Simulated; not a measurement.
Cu(PH3)(CN) (CH₃CuNP). The state is a triplet with charge 0. Geometry PBE-D4/def2-SVP, that of the neutral singlet; atoms count from 1.

Cartesian coordinates in Å:
```
Cu -0.7903 -0.0191 -0.3255
P 1.2331 0.0246 0.5138
H 2.3598 0.0365 -0.3680
H 1.6654 -1.0374 1.3697
H 1.6252 1.1196 1.3472
C -2.5036 -0.0520 -1.0401
N -3.5895 -0.0722 -1.4971
```

At PBE0-D4/def2-TZVP a singlet of charge 0 lies 4.60 eV below the triplet at the same geometry.

**Question.** Estimate the Mulliken populations from the PBE0/def2-TZVP orbitals of the program.

**Answer.** 
```csv
atom,charge (e),spin (α − β),d electrons
Cu1,0.11,1.34,9.33
P2,-0.05,0.33,–
H3,0.13,-0.01,–
H4,0.08,0.10,–
H5,0.08,0.09,–
C6,-0.27,0.04,–
N7,-0.08,0.11,–
```
Mulliken values depend strongly on the basis.

**Question.** Where does the spin sit?

**Answer.** Summed by element: Cu 1.34, P 0.33, H 0.19, C 0.04, N 0.11, of 2 unpaired in all. Largest on single atoms: Cu1 1.34, P2 0.33, N7 0.11.

**Question.** And the Mayer bond orders between heavy atoms (over 0.3)?

**Answer.** Cu1–P2 1.13 (2.19 Å); Cu1–C6 0.80 (1.86 Å); C6–N7 2.87 (1.18 Å).
